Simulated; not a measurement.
`C=C[Si](N)(N)F` + CH₃OH → `C=C[Si](N)(F)OC` + NH₃  (ligand exchange at the Si–N bond)

Calculated with an electronic-structure code (gas phase, PBE0-D4/def2-TZVP geometries, no zero-point term in ΔE). CCSD(T)/CBS is the MP2 limit (def2-TZVPP, def2-QZVPP) plus CCSD(T) − MP2 in def2-TZVPP, frozen cores. This one scheme is used for every species. Functionals use def2-TZVPP. B3LYP here is the variant with VWN-RPA as its local correlation; programs differ in this. Each species was taken in one conformer, which may not be the lowest.

`C=C[Si](N)(N)F`:

```xyz
13

C    -1.966   -1.050   -0.569
C    -1.246    0.010   -0.210
Si    0.580   -0.048    0.096
N     1.314    1.063   -0.956
N     1.162    0.307    1.657
F     0.981   -1.588   -0.121
H    -1.506   -2.023   -0.716
H    -3.040   -0.995   -0.731
H    -1.767    0.958   -0.078
H     0.942    1.231   -1.875
H     2.300    1.260   -0.903
H     1.147    1.248    2.011
H     1.101   -0.375    2.395
```

CH₃OH:

```xyz
6

C     0.024   -0.335   -0.117
O     0.470    0.963    0.199
H     0.880   -0.878   -0.519
H    -0.765   -0.333   -0.879
H    -0.340   -0.878    0.764
H    -0.269    1.462    0.553
```

`C=C[Si](N)(F)OC`:

Cartesian coordinates in Å:
```
C 1.305 2.101 0.661
C 1.256 0.858 1.134
Si 0.065 -0.416 0.540
N 0.745 -1.818 -0.139
F -0.771 -0.987 1.780
O -0.913 0.358 -0.505
C -1.919 -0.249 -1.284
H 2.032 2.827 1.016
H 0.612 2.440 -0.102
H 1.975 0.569 1.900
H 1.429 -1.790 -0.876
H 0.758 -2.688 0.366
H -2.841 -0.358 -0.705
H -2.121 0.390 -2.145
H -1.609 -1.237 -1.640
```

NH₃:

```xyz
4

N     0.092    0.266    0.001
H     0.847   -0.394    0.140
H    -0.586    0.101    0.734
H    -0.354    0.028   -0.876
```

```json
{"level": "r2SCAN-D4", "ΔE (kJ/mol)": "-45.9"}
{"level": "B2PLYP", "ΔE (kJ/mol)": "-45.7"}
{"level": "B3LYP", "ΔE (kJ/mol)": "-43.9"}
{"level": "CCSD(T)/def2-TZVPP", "ΔE (kJ/mol)": "-46.9"}
```

Question: What does CCSD(T)/CBS give? (Best estimate.)

Answer: The calculation gave: -45.4 kJ/mol. The listed levels differ from it by -0.5, -0.3, 1.5, -1.5 kJ/mol.

Largest T1 diagnostic among the species: 0.011.

The D4 term adds −3.5 kJ/mol with B3LYP and −2.3 kJ/mol with PBE0; it sums over pairs of atoms, weighted by their polarisabilities, and B3LYP, whose exchange is more repulsive, gets the larger term.

CCSD(T)/CBS has its own doubt, a few kJ/mol and more with outer-core shells, so smaller differences from it don't rank the levels.

Wall times of runs on species here (4 to 15 atoms): PBE0-D4/def2-TZVPP single point (4 runs), 0.46 to 4.3 s each on 2 threads, plus one NVIDIA H100 GPU for 2 of the runs; r2SCAN-D4/def2-TZVPP single point (4 runs), 1.4 to 4.4 s each on 2 threads, plus one NVIDIA H100 GPU for 2 of the runs; MP2/def2-QZVPP single point (2 runs), 4.5 to 4.6 s each on one NVIDIA H100 GPU, with 2 threads; PBE0-D4/def2-TZVP relaxation (4 runs), 2.4 to 30 s each on 2 threads, plus one NVIDIA H100 GPU for 2 of the runs; PBE0-D4/def2-TZVP vibrational analysis (2 runs), 7.5 to 29 s each on 2 threads; CCSD(T)/def2-QZVPP single point (2 runs), 10 to 87 s each on 2 threads. The processor was AMD EPYC 7R13 (where recorded). Some hosts and some GPUs were shared with other jobs. The program was a development build.
